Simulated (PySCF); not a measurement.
Al(OH)3(SH2) (AlH5O3S), SMILES S.[OH][Al]([OH])[OH] (of its parts, which are bonded in the computed structure), neutral, multiplicity 1.

Geometry optimised at B3LYP-D3(BJ)/def2-SVP. The structure was generated by enumeration; whether it is a known compound was not checked. The values are those of a single conformer.

All values below come from IEF-PCM-PBE0/def2-SVP in PySCF 2.14.0.

The values are the electrostatic part of the solvation free energy, E(continuum) − E(gas) at the gas-phase geometry, in a cavity of scaled van der Waals radii (PySCF's table); cavitation and dispersion terms are not included. A continuum can't describe solvent molecules that bind to the metal. In vacuum the orbital gap is 8.25 eV. The dipole moment in vacuum is 1.40 D.

Computed values in water (ε = 78.36), 1-octanol (ε = 9.86), toluene (ε = 2.37):
```tsv
solvent	ε	ΔG(elec) (kcal/mol)	dipole (D)	gap (eV)
water	78.36	-12.2	1.63	8.62
1-octanol	9.86	-10.6	1.60	8.60
toluene	2.37	-5.9	1.52	8.51
```
